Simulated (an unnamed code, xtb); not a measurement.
# Two isomers of C6H5N3

We compare X, `N#Cc1ncccc1N`, a singlet, with Y, `Cc1nccnc1C#N`, a singlet. Both are isolated molecules in the gas phase, relaxed with r2SCAN-D4/def2-SVP; the shapes shown needn't be the lowest conformers.

X (Å):

```xyz
14

C    -1.7110   -1.9869    0.7710
C    -0.6352   -1.0994    0.4315
C     0.8645    0.5070    1.0747
C     1.3890    0.5906   -0.2264
C     0.8671   -0.2153   -1.2283
C    -0.1831   -1.1077   -0.9231
N    -2.5878   -2.7375    0.9407
N    -0.1254   -0.3188    1.3915
N    -0.7231   -1.9435   -1.8486
H     1.2623    1.1335    1.8812
H     2.2029    1.2868   -0.4474
H     1.2597   -0.1703   -2.2490
H    -0.4845   -1.8401   -2.8248
H    -1.5442   -2.4905   -1.6173
```

Y (Å):

| atom | x (Å) | y (Å) | z (Å) |
| --- | --- | --- | --- |
| C | -1.3683 | -0.5327 | 1.1265 |
| C | -0.2194 | -0.7389 | 0.1915 |
| C | 1.9863 | -1.2373 | -0.1534 |
| C | 1.8254 | -1.1008 | -1.5375 |
| C | -0.3638 | -0.6046 | -1.2157 |
| C | -1.6497 | -0.2609 | -1.7612 |
| N | 0.9758 | -1.0585 | 0.6989 |
| N | 0.6489 | -0.7837 | -2.0725 |
| N | -2.7124 | 0.0185 | -2.1478 |
| H | -1.7819 | 0.4836 | 1.0256 |
| H | -1.0309 | -0.6885 | 2.1585 |
| H | -2.1915 | -1.2295 | 0.9006 |
| H | 2.9614 | -1.4988 | 0.2760 |
| H | 2.6659 | -1.2511 | -2.2251 |

Energies in hartree; the thermal terms are from GFN2-xTB frequencies at re-optimised GFN2-xTB minima (ideal gas, soft modes damped towards free rotors, one conformer each, 298.15 K, 1 atm) and include the zero-point energy:

```
                              X           Y
E, CCSD(T)/def2-SVP  −394.493629  −394.486747
    E, MP2/def2-SVP  −394.405226  −394.395719
  E, MP2/def2-TZVPP  −395.119111  −395.105841
  zero-point energy     0.099725     0.099148
       H(298 K) − E     0.108543     0.108199
       G(298 K) − E     0.067505     0.065945
```

Problem. Correct the CCSD(T) difference for the basis set by the MP2 change, then work out ΔE, ΔE₀, ΔH and ΔG for X → Y in kJ/mol (1 Eh = 2625.50 kJ/mol) and the equilibrium ratio [Y]/[X].

Solution. 1. Differences Y − X: CCSD(T) +0.006882, MP2 in the small set +0.009507, MP2 in the large set +0.013270 Eh.
2. ΔE = +0.006882 + (+0.013270 − (+0.009507)) = +0.010645 Eh = +27.95 kJ/mol.
3. ΔE₀ = ΔE + ΔZPE = +0.010645 + (−0.000577) Eh = +26.43 kJ/mol.
4. ΔH = ΔE + (−0.000344) Eh = +27.05 kJ/mol.
5. ΔG = ΔE + (−0.001560) Eh = +23.85 kJ/mol, so ΔS = (ΔH − ΔG)/T = +10.7 J/(mol K).
6. kT = 0.9442 mEh, so K = [Y]/[X] = exp(−ΔG/kT) = exp(−9.62) ≈ 6.6 × 10^−5.

Structure X is favoured at this temperature. An error of 4 kJ/mol in ΔG would change K by a factor of 5. HF/STO-3G gave ΔE the other sign. Mirror images and further conformers aren't counted.

As drawn, Y has 1 C–C, 2 C∷N, 2 C–H in place of 2 C∷C, 1 C–N, 2 N–H (∷ is an aromatic bond).

Other levels gave ΔE = +11.0 (GFN2-xTB); −22.8 (HF/STO-3G, GFN2-xTB geometries); +42.5 (r2SCAN-D4/def2-SVP//GFN2-xTB); +42.1 (r2SCAN-D4/def2-SVP); +25.8 (HF/def2-SVP); +25.0 (MP2/def2-SVP); +18.1 (CCSD(T)/def2-SVP) kJ/mol. The correlated steps freeze 9 core orbitals. Programs: unnamed code, xtb 6.7.1.

Wall times with 14 atoms in the input: unnamed code (10 runs), 0.34 to 32 s each. They ran on 4 threads of Intel Xeon Platinum 8259CL (Skylake/Cascade Lake). The hosts were shared, so the times are rough. The unnamed code was a development build.
